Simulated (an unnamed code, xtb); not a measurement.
Stretching the Si4–C2 bond in C3H10O3Si (SMILES CC(C)[Si](O)(O)O) (multiplicity 1 held, fragments rigid). Energies count from the point at 1.867 Å.
Geometry at that point (charge 0, multiplicity 1):
```xyz
17

C     -1.1774     1.7408    -0.8057
C     -1.1831     0.3429    -0.1703
C     -1.8360    -0.6840    -1.1067
Si     0.5268    -0.1880     0.3602
O      1.4081    -0.2585    -1.0339
O      1.2031     0.8245     1.4641
O      0.5374    -1.6211     1.1648
H     -0.5693     1.7571    -1.7125
H     -0.7836     2.4980    -0.1234
H     -2.1904     2.0477    -1.0797
H     -1.7744     0.3890     0.7519
H     -2.8485    -0.3737    -1.3790
H     -1.2632    -0.7929    -2.0300
H     -1.9137    -1.6694    -0.6411
H      2.3327    -0.5111    -0.9644
H      1.3603     1.7313     1.1931
H      0.2649    -2.4019     0.6785
```

Restricted levels (R-, RO-) in cc, def2 and unpolarised 6-31G sets keep to the state of the molecule at rest. Unrestricted levels (U-) break spin symmetry where that is lower. Active spaces are followed from a long bond inwards. Curves can end on different states.

Correlated levels freeze the cores.

Programs: unnamed code; xtb for the GFN methods. Each number belongs to the level named beside it. The GFN methods have no spin term and hold the electronic entropy of 300 K.

| level | energy at R = 5.042 Å (kcal/mol) |
|---|---|
| GFN2-xTB | 105.16 |
| U-HF/cc-pV(D+d)Z | 76.57 |
| R-MP2/cc-pV(D+d)Z | 115.49 |
| R-CCSD/cc-pV(D+d)Z | 121.99 |
| U-CCSD/cc-pV(D+d)Z | 98.70 |
| U-CCSD(T)/cc-pV(D+d)Z | 100.33 |
| CASSCF(2,2)/cc-pV(D+d)Z | … |
| FIC-MRCISD on CASSCF(2,2)/cc-pV(D+d)Z | … |
| FIC-MRCISD+Q on CASSCF(2,2)/cc-pV(D+d)Z | 99.33 |

At this distance R-CCSD ends too high (121.99 kcal/mol, against 98.70 from U-CCSD and 99.33 from FIC-MRCISD+Q): this is a failure of coupled cluster on a closed-shell reference for a broken bond, not the bond's true energy, and R-MP2 rests on the same unsuitable reference.

Complete the blanks.


- CASSCF(2,2)/cc-pV(D+d)Z, energy at R = 5.042 Å (kcal/mol): 86.82
- FIC-MRCISD on CASSCF(2,2)/cc-pV(D+d)Z, energy at R = 5.042 Å (kcal/mol): 96.54

Doubts at one or more of the structures used: a spin-contaminated determinant (U-HF/cc-pV(D+d)Z, U-CCSD/cc-pV(D+d)Z, U-CCSD(T)/cc-pV(D+d)Z); a restricted determinant that unrestricted orbitals would lower (R-MP2/cc-pV(D+d)Z, R-CCSD/cc-pV(D+d)Z); other coupled-cluster roots lie near (R-CCSD/cc-pV(D+d)Z).
